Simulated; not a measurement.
Calculated with an electronic-structure code (gas phase, PBE0-D4/def2-TZVP geometries, no zero-point term in ΔE). CCSD(T)/CBS adds triple-zeta CCSD(T) − MP2 to the extrapolated MP2 energy (def2 sets, frozen cores). This one scheme is used for every species. DFT in def2-TZVPP. B3LYP here is the variant with VWN-RPA as its local correlation; programs differ in this. Each species was taken in one conformer, which may not be the lowest.

Reaction (formal exchange of groups at the Si–Si bond): `N[SiH2][SiH2]CO` + `C#COC=O` → `O=CO[SiH2]CO` + `C#C[SiH2]N`

`N[SiH2][SiH2]CO`:

Z-matrix (Å, degrees):
```
Si
Si 1 2.352
N 1 1.729 2 115.5
H 1 1.487 2 109.2 3 120.5
H 1 1.490 2 107.7 3 -121.0
C 2 1.902 1 112.3 3 175.2
H 2 1.495 1 110.5 3 52.6
H 2 1.497 1 110.0 3 -65.3
H 3 1.008 1 119.2 2 -62.1
H 3 1.008 1 118.5 2 77.2
O 6 1.423 2 112.0 1 59.3
H 6 1.093 2 109.5 1 -58.3
H 6 1.099 2 111.0 1 -175.3
H 11 0.960 6 108.4 2 59.9
```

`C#COC=O`:

Cartesian coordinates in Å:
```
C -0.267 0.093 1.907
C 0.233 0.132 0.822
O 0.849 0.197 -0.329
C 0.123 -0.093 -1.465
O -1.017 -0.397 -1.483
H -0.723 0.055 2.866
H 0.802 0.013 -2.318
```

`O=CO[SiH2]CO`:

Z-matrix (Å, degrees):
```
Si
C 1 1.879
O 1 1.704 2 111.1
H 1 1.478 2 110.8 3 -113.5
H 1 1.480 2 112.1 3 121.8
O 2 1.421 1 105.7 3 162.7
H 2 1.096 1 109.2 3 -76.1
H 2 1.099 1 110.0 3 41.7
C 3 1.327 1 119.4 2 60.5
H 6 0.960 2 108.9 1 170.2
O 9 1.199 3 124.7 1 -3.2
H 9 1.100 3 111.3 1 177.0
```

`C#C[SiH2]N`:

```xyz
9

C     0.172   -1.951    1.423
C     0.088   -0.852    0.932
Si   -0.041    0.811    0.164
N    -0.111    0.824   -1.548
H     0.246   -2.921    1.860
H     1.159    1.573    0.582
H    -1.284    1.430    0.681
H    -0.941    0.495   -2.014
H     0.713    0.592   -2.080
```

| level | ΔE (kJ/mol) | difference from CCSD(T)/CBS |
| --- | --- | --- |
| PBE-D4 | -215.9 | 49.7 |
| r2SCAN-D4 | -245.2 | 20.4 |
| PBE0-D4 | -231.4 | 34.2 |
| B3LYP-D4 | -248.2 | 17.4 |
| ωB97X-V | -250.8 | 14.8 |
| ωB97M-V | -261.0 | 4.6 |
| B2PLYP | -260.6 | 5.0 |
| PBE | -215.9 | 49.7 |
| r2SCAN | -245.3 | 20.3 |
| PBE0 | -231.6 | 34.0 |
| B3LYP | -248.1 | 17.5 |
| HF/def2-TZVPP | -285.3 | -19.7 |
| MP2/def2-TZVPP | -274.2 | -8.6 |
| SCS-MP2/def2-TZVPP | -274.5 | -8.9 |
| CCSD/def2-TZVPP | -265.6 | 0.0 |
| CCSD(T)/def2-TZVPP | -261.9 | 3.7 |
| HF/def2-QZVPP | -286.8 | -21.2 |
| MP2/def2-QZVPP | -276.9 | -11.3 |
| SCS-MP2/def2-QZVPP | -277.1 | -11.5 |
| HF/CBS(def2) | -287.0 | -21.4 |
| MP2/CBS(def2) | -278.0 | -12.4 |
| CCSD/CBS(def2) | -269.3 | -3.7 |
| CCSD(T)/CBS | -265.6 | 0 |

Largest T1 diagnostic among the species: 0.016.

In def2-TZVPP, CCSD(T) changes the Hartree–Fock value by +23.4 kJ/mol (the triples alone add +3.7 kJ/mol) and MP2 changes it by +11.1 kJ/mol. From PBE to PBE0 (25 % exact exchange), in def2-TZVPP and without D4, ΔE moves by −15.7 kJ/mol.

CCSD(T)/CBS has its own doubt, a few kJ/mol and more with outer-core shells, so smaller differences from it don't rank the levels.

Wall times of runs on species here (7 to 14 atoms): PBE-D4/def2-TZVPP single point (4 runs), 1.4 to 4 s each on 2 to 4 threads; r2SCAN-D4/def2-TZVPP single point (4 runs), 2.3 to 6.5 s each on 2 to 4 threads; B97M-V/def2-TZVPP single point (2 runs), 9.5 s each on 2 threads; wB97M-V/def2-TZVPP single point (4 runs), 5.5 to 14 s each on 2 to 4 threads; PBE0-D4/def2-TZVP relaxation (4 runs), 27 to 49 s each on 2 to 4 threads; PBE0-D4/def2-TZVP vibrational analysis, 2.8 min on 2 threads. They ran on various AMD EPYC, Arm Neoverse and Intel Xeon processors (where recorded). Some hosts were shared, so the times are rough. The program was a development build.
